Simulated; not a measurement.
Ion pair family: binding per atom (eV) at several levels, gas phase, relaxed structures. Core potentials for I in the def2 sets, no spin–orbit coupling. Binding counts from free atoms in the multiplicity of their measured ground term, without zero-point energy. The structures are stationary points that may keep the symmetry of their start. Correlated methods freeze inner cores and use unrestricted references for open shells. Remarks come from the PBE and PBE0 runs and from stability tests at other levels; not every state was tested.

```
                                                                   species    state            geometry  PBE-D4/def2-SVP  r2SCAN-D4/def2-TZVP  PBE0-D4/def2-SVP  PBE0-D4/def2-TZVP  MP2/def2-SVP                        remarks
                         tetramethylammonium tetrafluoroborate (C4H12BF4N)  singlet     PBE-D4/def2-SVP             4.26                 4.12              4.18               4.12          4.02                              –
                                     diphenyliodonium chloride (C12H10ClI)  singlet  r2SCAN-D4/def2-SVP             4.99                 4.76              4.86               4.80          4.63                              –
                1-butyl-3-methylimidazolium tetrafluoroborate (C8H15BF4N2)  singlet     PBE-D4/def2-SVP             4.63                 4.44              4.53               4.46          4.34                              –
                         N-butyl-N-methylpyrrolidinium chloride (C9H20ClN)  singlet  r2SCAN-D4/def2-SVP             4.18                 4.06              4.13               4.09          3.92                              –
                                        diphenyliodonium iodide (C12H10I2)  singlet     PBE-D4/def2-SVP             4.96                 4.73              4.83               4.77          4.61  restricted SCF unstable in HF
               diphenyliodonium cyclic bis(sulfonyl)imide (C15H10F6INO4S2)  singlet     PBE-D4/def2-SVP             4.87                 4.64              4.66               4.66          4.43                              –
tetramethylammonium triiodophenyl difluorosulfonate ester (C12H14F2I3NO5S)  singlet     PBE-D4/def2-SVP             4.49                 4.30              4.33               4.31          4.13                              –
```

(1) Estimate the column for PBE-D4/def2-TZVP.

(1) tetramethylammonium tetrafluoroborate (C4H12BF4N) 4.20; diphenyliodonium chloride (C12H10ClI) 4.93; 1-butyl-3-methylimidazolium tetrafluoroborate (C8H15BF4N2) 4.56; N-butyl-N-methylpyrrolidinium chloride (C9H20ClN) 4.14; diphenyliodonium iodide (C12H10I2) 4.90; diphenyliodonium cyclic bis(sulfonyl)imide (C15H10F6INO4S2) 4.85; tetramethylammonium triiodophenyl difluorosulfonate ester (C12H14F2I3NO5S) 4.46.

Time and hardware: 82 timed runs behind this (inputs of 22 to 39 atoms) needed 2.9 s to 4.2 min of wall time each (median 21 s), on 2 to 4 threads of various AMD EPYC, Arm Neoverse and Intel Xeon processors, plus one NVIDIA H100 GPU for 20 of the runs. For example: PBE-D4/def2-SVP single point (16 runs), 2.9 to 42 s each on 2 to 4 threads, plus one NVIDIA H100 GPU for 2 of the runs; PBE-D4/def2-TZVP single point (12 runs), 6.5 to 40 s each on 2 to 4 threads, plus one NVIDIA H100 GPU for 4 of the runs; PBE0-D4/def2-TZVP single point (15 runs), 14 s to 2.9 min each on 2 to 4 threads, plus one NVIDIA H100 GPU for 6 of the runs; PBE-D4/def2-SVP relaxation (5 runs), 43 s to 4.2 min each on 2 to 4 threads, plus one NVIDIA H100 GPU for 2 of the runs. Each time covers all that its run computed. The hosts and some GPUs were shared, and the program was a development build.
